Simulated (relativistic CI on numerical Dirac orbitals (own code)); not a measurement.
Energy levels of Pa53+

Method of calculation: Dirac-Coulomb-Breit CI, KLI orbitals optimised for each configuration, model QED, unscaled Slater integrals (own radial code, finite nucleus).

CI space (outside the closed core [Ar] 3d10): 4s2 4p6 4d2, 4s2 4p6 4d 4f, 4s2 4p5 4d3, 4s2 4p5 4d2 4f, 4s 4p6 4d3, 4s 4p6 4d2 4f, 4s2 4p6 4f 5s, 4s2 4p6 4d 5s, 4s2 4p6 4d 5p, 4s2 4p6 4d 5d, 4s2 4p5 4d2 5s, 4p6 4d3 4f, 4s2 4p6 4d 5f, 4s 4p6 4d 4f 5s, 4s2 4p6 4d 5g, 4s2 4p6 5s 5p, 4s2 4p5 4d2 5d, 4s 4p6 4d2 5s, 4s2 4p6 4d 6s, 4s2 4p6 4d 6d, 4s2 4p6 4f2, 4s2 4p5 4f3, 4s 4p6 4f3, 4p6 4d4, 4p5 4d5, 4p5 4d4 4f, 4s2 4p6 4f 5p, 4s2 4p5 4f2 5p, 4s 4p6 4f2 5p, 4s2 4p6 5s2, 4s2 4p5 4f 5s2, 4s 4p6 4f 5s2, 4s2 4p6 5p2, 4s2 4p5 4f 5p2, 4s 4p6 4f 5p2, 4p6 4d3 5s, 4p5 4d4 5s, 4p5 4d3 4f 5s, 4s 4p6 4d 5s2, 4s 4p5 4d 4f 5s2, 4p6 4d 4f 5s2. Double excitations out of closed p, d and f shells are left out; levels of such configurations are missing from the list, as are those of other unlisted configurations, and high levels can miss mixing partners. These lack a partner that the ground configuration has and come out too high: 4s2 4p5 4d2 5s, 4s2 4p5 4d2 5d, 4s 4p6 4d2 5s.

The lowest level is 4s2 4p6 4d2 3F_2, with 71 % of that term; Hund's rules for 4s2 4p6 4d2 give 3F with J = 2, in agreement.

| No. | Configuration | Term | J | E (cm⁻¹) | % | Lifetime (s) | jj configuration (%) |
| --- | --- | --- | --- | --- | --- | --- | --- |
| 1 | 4s2 4p6 4d2 | 3F | 2 | 0 | 71 |  | 4d3/2^2 (99) |
| 2 | 4s2 4p6 4d2 | 3P | 0 | 99622 | 67 | 1.18e-01 | 4d3/2^2 (99) |
| 3 | 4s2 4p6 4d2 | 3F | 3 | 440309 | 99 | 6.43e-07 | 4d3/2 4d5/2 (99) |
| 4 | 4s2 4p6 4d2 | 3P | 2 | 483674 | 50 | 1.36e-06 | 4d3/2 4d5/2 (99) |
| 5 | 4s2 4p6 4d2 | 3P | 1 | 500387 | 99 | 1.14e-06 | 4d3/2 4d5/2 (99) |
| 6 | 4s2 4p6 4d2 | 1G | 4 | 501210 | 73 | 4.34e-04 | 4d3/2 4d5/2 (99) |
| 7 | 4s2 4p6 4d2 | 3F | 4 | 915757 | 73 | 4.89e-07 | 4d5/2^2 (99) |
| 8 | 4s2 4p6 4d2 | 1D | 2 | 950929 | 47 | 4.67e-07 | 4d5/2^2 (99) |
| 9 | 4s2 4p6 4d2 | 1S | 0 | 1057750 | 67 | 3.33e-07 | 4d5/2^2 (99) |
| 10 | 4p5 4d3(2D) | 3D° | 2 | 1804348 | 28 | 7.25e-11 | 4p3/2^3 4d3/2^3 (97) |
| 11 | 4p5 4d3(4F) | 5D° | 1 | 1831599 | 26 | 4.86e-11 | 4p3/2^3 4d3/2^3 (95) |
| 12 | 4p5 4d3(4F) | 5D° | 0 | 1845006 | 47 | 3.74e-09 | 4p3/2^3 4d3/2^3 (98) |
| 13 | 4p5 4d3(2D) | 3F° | 3 | 1858919 | 25 | 1.63e-10 | 4p3/2^3 4d3/2^3 (98) |
| 14 | 4p5 4d3(4F) | 5F° | 3 | 2196211 | 37 | 1.06e-10 | 4p3/2^3 4d3/2^2 4d5/2 (98) |
| 15 | 4p5 4d3(4P) | 5S° | 2 | 2224389 | 28 | 7.63e-11 | 4p3/2^3 4d3/2^2 4d5/2 (97) |
| 16 | 4p5 4d3(4F) | 5G° | 4 | 2227506 | 32 | 1.76e-10 | 4p3/2^3 4d3/2^2 4d5/2 (98) |
| 17 | 4p5 4d3(4F) | 5D° | 2 | 2251081 | 38 | 4.71e-11 | 4p3/2^3 4d3/2^2 4d5/2 (96) |
| 18 | 4p5 4d3(4F) | 5D° | 1 | 2257395 | 40 | 5.69e-11 | 4p3/2^3 4d3/2^2 4d5/2 (98) |
| 19 | 4p5 4d3(2F) | 3G° | 5 | 2268199 | 32 | 8.22e-11 | 4p3/2^3 4d3/2^2 4d5/2 (97) |
| 20 | 4p5 4d3(4P) | 3P° | 0 | 2270662 | 39 | 7.65e-11 | 4p3/2^3 4d3/2^2 4d5/2 (96) |
| 21 | 4p5 4d3(4F) | 3G° | 3 | 2272178 | 44 | 7.00e-11 | 4p3/2^3 4d3/2^2 4d5/2 (97) |
| 22 | 4p5 4d3(2G) | 3F° | 4 | 2273183 | 30 | 1.00e-10 | 4p3/2^3 4d3/2^2 4d5/2 (97) |
| 23 | 4p5 4d3(2G) | 3H° | 6 | 2275925 | 43 | 8.51e-03 | 4p3/2^3 4d3/2^2 4d5/2 (99) |
| 24 | 4p5 4d3(4F) | 3G° | 4 | 2310687 | 33 | 2.02e-10 | 4p3/2^3 4d3/2^2 4d5/2 (98) |
| 25 | 4p5 4d3(4P) | 3D° | 2 | 2317200 | 32 | 1.00e-10 | 4p3/2^3 4d3/2^2 4d5/2 (98) |
| 26 | 4p5 4d3(2P) | 3S° | 1 | 2318287 | 33 | 3.79e-11 | 4p3/2^3 4d3/2^2 4d5/2 (98) |
| 27 | 4p5 4d3(4F) | 3G° | 3 | 2324711 | 26 | 6.59e-11 | 4p3/2^3 4d3/2^2 4d5/2 (96) |
| 28 | 4p5 4d3(2G) | 3G° | 5 | 2356910 | 31 | 2.31e-10 | 4p3/2^3 4d3/2^2 4d5/2 (99) |
| 29 | 4p5 4d3(2H) | 3G° | 3 | 2383240 | 46 | 2.64e-12 | 4p3/2^3 4d3/2^2 4d5/2 (66) |
| 30 | 4p5 4d3(2D) | 3F° | 4 | 2393648 | 38 | 4.85e-10 | 4p3/2^3 4d3/2^2 4d5/2 (96) |
| 31 | 4p5 4d3(2D) | 3P° | 2 | 2409635 | 28 | 9.96e-12 | 4p3/2^3 4d3/2^2 4d5/2 (94) |
| 32 | 4p5 4d3(4F) | 3F° | 2 | 2434470 | 29 | 2.00e-12 | 4p3/2^3 4d3/2^2 4d5/2 (67) |
| 33 | 4p5 4d3(2D) | 3D° | 3 | 2463927 | 44 | 1.13e-10 | 4p3/2^3 4d3/2^2 4d5/2 (96) |
| 34 | 4p5 4d3(4P) | 3D° | 1 | 2507919 | 31 | 8.43e-13 | 4p3/2^3 4d3/2^2 4d5/2 (86) |
| 35 | 4p5 4d3(4P) | 3D° | 1 | 2518843 | 37 | 1.01e-12 | 4p3/2^3 4d3/2^2 4d5/2 (69) |
| 36 | 4s2 4p6 4d 4f | 3H° | 4 | 2579131 | 78 | 3.13e-09 | 4d3/2 4f5/2 (97) |
| 37 | 4p5 4d3(4P) | 5D° | 4 | 2646404 | 27 | 3.88e-10 | 4p3/2^3 4d3/2 4d5/2^2 (96) |
| 38 | 4p5 4d3(2D) | 3D° | 2 | 2665615 | 25 | 1.42e-10 | 4p3/2^3 4d3/2 4d5/2^2 (89) |
| 39 | 4p5 4d3(4F) | 5G° | 5 | 2671718 | 42 | 1.01e-10 | 4p3/2^3 4d3/2 4d5/2^2 (94) |
| 40 | 4s2 4p6 4d 4f | 3G° | 4 | 2676869 | 26 | 4.61e-10 | 4d3/2 4f7/2 (51) |
| 41 | 4s2 4p6 4d 4f | 3F° | 3 | 2686637 | 19 | 5.29e-11 | 4p3/2^3 4d3/2 4d5/2^2 (60) |
| 42 | 4p5 4d3(4F) | 5G° | 6 | 2697771 | 50 | 7.01e-07 | 4p3/2^3 4d3/2 4d5/2^2 (98) |
| 43 | 4p5 4d3(4F) | 3D° | 2 | 2702921 | 33 | 1.09e-11 | 4p3/2^3 4d3/2 4d5/2^2 (82) |
| 44 | 4p5 4d3(2F) | 3G° | 5 | 2718561 | 37 | 1.25e-10 | 4p3/2^3 4d3/2 4d5/2^2 (68) |
| 45 | 4s2 4p6 4d 4f | 3F° | 2 | 2718671 | 34 | 4.46e-13 | 4d3/2 4f5/2 (62) |
| 46 | 4p5 4d3(2D) | 3P° | 1 | 2725601 | 62 | 5.20e-11 | 4p3/2^3 4d3/2 4d5/2^2 (97) |
| 47 | 4p5 4d3(2D) | 3F° | 4 | 2731482 | 34 | 8.90e-11 | 4p3/2^3 4d3/2 4d5/2^2 (96) |
| 48 | 4p5 4d3(2H) | 3I° | 7 | 2732246 | 100 | 1.81e-06 | 4p3/2^3 4d3/2 4d5/2^2 (100) |
| 49 | 4p5 4d3(2D) | 3D° | 3 | 2734555 | 41 | 4.97e-11 | 4p3/2^3 4d3/2 4d5/2^2 (92) |
| 50 | 4p5 4d3(4F) | 3G° | 5 | 2741379 | 37 | 3.13e-10 | 4p3/2^3 4d3/2 4d5/2^2 (87) |
| 51 | 4p5 4d3(2F) | 3F° | 3 | 2770458 | 28 | 1.16e-10 | 4p3/2^3 4d3/2 4d5/2^2 (94) |
| 52 | 4p5 4d3(2F) | 1G° | 4 | 2784183 | 36 | 1.29e-10 | 4p3/2^3 4d3/2 4d5/2^2 (98) |
| 53 | 4p5 4d3(4P) | 3D° | 1 | 2793189 | 56 | 4.49e-11 | 4p3/2^3 4d3/2 4d5/2^2 (99) |
| 54 | 4p5 4d3(2H) | 3H° | 6 | 2793313 | 69 | 1.51e-06 | 4p3/2^3 4d3/2 4d5/2^2 (100) |
| 55 | 4p5 4d3(2D) | 3P° | 0 | 2802037 | 78 | 1.24e-10 | 4p3/2^3 4d3/2 4d5/2^2 (96) |
| 56 | 4p5 4d3(4P) | 5P° | 3 | 2803474 | 27 | 1.59e-11 | 4p3/2^3 4d3/2 4d5/2^2 (78) |
| 57 | 4s2 4p6 4d 4f | 3P° | 2 | 2808333 | 20 | 3.15e-11 | 4p3/2^3 4d3/2 4d5/2^2 (63) |
| 58 | 4p5 4d3(2F) | 1D° | 2 | 2824491 | 42 | 1.82e-11 | 4p3/2^3 4d3/2 4d5/2^2 (91) |
| 59 | 4p5 4d3(2F) | 3G° | 5 | 2837150 | 41 | 1.30e-11 | 4p3/2^3 4d3/2 4d5/2^2 (65) |
| 60 | 4p5 4d3(2D) | 3F° | 4 | 2843333 | 36 | 4.12e-12 | 4p3/2^3 4d3/2 4d5/2^2 (66) |
| 61 | 4p5 4d3(2H) | 3G° | 4 | 2860987 | 35 | 3.03e-12 | 4p3/2^3 4d3/2 4d5/2^2 (65) |
| 62 | 4s2 4p6 4d 4f | 3G° | 3 | 2870453 | 52 | 2.16e-13 | 4d3/2 4f5/2 (61) |
| 63 | 4s2 4p6 4d 4f | 3F° | 3 | 2887563 | 28 | 2.15e-12 | 4p3/2^3 4d3/2 4d5/2^2 (63) |
| 64 | 4p5 4d3(2F) | 3D° | 2 | 2896045 | 31 | 2.06e-12 | 4p3/2^3 4d3/2 4d5/2^2 (66) |
| 65 | 4p5 4d3(2D) | 3P° | 1 | 2904112 | 41 | 2.43e-11 | 4p3/2^3 4d3/2 4d5/2^2 (95) |
| 66 | 4s2 4p6 4d 4f | 3D° | 1 | 2907153 | 38 | 2.71e-13 | 4d3/2 4f5/2 (52) |
| 67 | 4s2 4p6 4d 4f | 3H° | 5 | 2911089 | 36 | 2.42e-12 | 4p3/2^3 4d3/2 4d5/2^2 (61) |
| 68 | 4p5 4d3(2D) | 3F° | 3 | 2927092 | 29 | 3.05e-12 | 4p3/2^3 4d3/2 4d5/2^2 (85) |
| 69 | 4p5 4d3(2F) | 3D° | 1 | 2932848 | 38 | 1.28e-12 | 4p3/2^3 4d3/2 4d5/2^2 (59) |
| 70 | 4p5 4d3(2D) | 3P° | 0 | 2940923 | 58 | 2.00e-12 | 4p3/2^3 4d3/2 4d5/2^2 (69) |

Energies count from the lowest computed level; ° marks odd parity; lifetimes are radiative, by E1, M1, E2, M2, E3 decay to levels of this space only. Percentages are summed over parent terms; the parents shown are those of the largest component, closed shells are left out there. Filled j subshells are mostly left out of the jj labels.

The mean weight of the leading LS term, summed over parents, in these 70 levels is 43 %, and that of the leading jj configuration (from the same eigenvectors) 87 %, so jj coupling describes them better and the LS labels are nominal.

At this charge energies of transitions that change n are usually good to better than 1 %, and those within a shell (Δn = 0) to a few per cent.

LS names give the leading component of a level, which can be under half, so a name can repeat, a term be missing and a line seem to break the LS rules.

Run time: the run behind this took 11 s (wall time) on one thread of Intel Xeon 6975P-C (Granite Rapids). The host was shared with other jobs.
